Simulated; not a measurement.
Reactions of Cl$_{3}$H$_{3}$O$_{2}$Si$_{2}$ (`O[Si](O)(Cl)[SiH](Cl)Cl`).

Isolated molecules relaxed with PBE0-D4/def2-TZVP; ΔE leaves out vibrations. CCSD(T)/CBS is the MP2 limit (def2-TZVPP, def2-QZVPP) plus CCSD(T) − MP2 in def2-TZVPP, frozen cores. This one scheme is used for every species. Functionals use def2-TZVPP. def2 core potentials past Kr. For Ge, In outer-core shells are correlated without core-valence functions, which leaves a few kJ/mol of doubt a bond. Scalar relativity is left out up to krypton. Each species was taken in one conformer, which may not be the lowest.

```json
{"reaction": "`O[Si](O)(Cl)[SiH](Cl)Cl` + `F[SiH](Cl)[O][GeH3]` → `O[Si](O)(Cl)[SiH](F)Cl` + `Cl[SiH](Cl)[O][GeH3]`", "PBE-D4 (kJ/mol)": "13"}
{"reaction": "`O[Si](O)(Cl)[SiH](Cl)Cl` + `CCN[SiH2]Cl` → `O[Si](O)(Cl)N[SiH2]Cl` + `CC[SiH](Cl)Cl`", "PBE-D4 (kJ/mol)": "-139"}
{"reaction": "`O[Si](O)(Cl)[SiH](Cl)Cl` + `O[SiH2][SiH2]Cl` → `O[SiH2][SiH](Cl)Cl` + `O[Si](O)(Cl)[SiH2]Cl`", "PBE-D4 (kJ/mol)": "-2"}
{"reaction": "`O[Si](O)(Cl)[SiH](Cl)Cl` + `[CH3][GeH]([NH2])[F]` → `O[SiH](O)[SiH](Cl)Cl` + `[CH3][Ge]([NH2])([F])[Cl]`", "PBE-D4 (kJ/mol)": "28"}
{"reaction": "`O[Si](O)(Cl)[SiH](Cl)Cl` + `Cl[SiH2][NH][GeH3]` → `Cl[SiH](Cl)[GeH3]` + `O[Si](O)(Cl)N[SiH2]Cl`", "PBE-D4 (kJ/mol)": "-87"}
{"reaction": "`O[Si](O)(Cl)[SiH](Cl)Cl` + `CC[O][InH2]` → `O[Si](O)(Cl)[SiH2]Cl` + `CC[O][InH][Cl]`", "PBE-D4 (kJ/mol)": "-29"}
{"reaction": "`O[Si](O)(Cl)[SiH](Cl)Cl` + silicon tetrafluoride → `F[Si](F)(F)[SiH](Cl)Cl` + `O[Si](O)(F)Cl`", "PBE-D4 (kJ/mol)": "4"}
{"reaction": "`O[Si](O)(Cl)[SiH](Cl)Cl` + `[Cl][GeH3]` → `O[Si](O)(Cl)Cl` + `Cl[SiH](Cl)[GeH3]`", "PBE-D4 (kJ/mol)": "-46"}
{"reaction": "`O[Si](O)(Cl)[SiH](Cl)Cl` + `C[SiH2]S[SiH2]Cl` → `C[SiH2]S[SiH](Cl)Cl` + `O[Si](O)(Cl)[SiH2]Cl`", "PBE-D4 (kJ/mol)": "-7"}
{"reaction": "`O[Si](O)(Cl)[SiH](Cl)Cl` + `F[Si](F)(Cl)[SiH2]Cl` → `F[Si](F)(Cl)[SiH](Cl)Cl` + `O[Si](O)(Cl)[SiH2]Cl`", "PBE-D4 (kJ/mol)": "2"}
```

Q: Give the CCSD(T)/CBS values in the same order. (Estimate.)

A: the program gave: 14, -166, -2, 30, -94, -38, 9, -55, -7, 2 kJ/mol.

Largest T1 diagnostic: 0.016, for `CC[O][InH2]`.

Wall times of runs on species here (5 to 13 atoms): PBE-D4/def2-TZVPP single point (26 runs), 0.85 to 12 s each on 2 to 4 threads, plus one NVIDIA H100 GPU for 8 of the runs; PBE0-D4/def2-TZVP vibrational analysis (16 runs), 14 s to 5.3 min each on 2 to 4 threads, plus one NVIDIA H100 GPU for one of the runs. They ran on various AMD EPYC, Arm Neoverse and Intel Xeon processors (where recorded). Some hosts and some GPUs were shared with other jobs. The program was a development build.
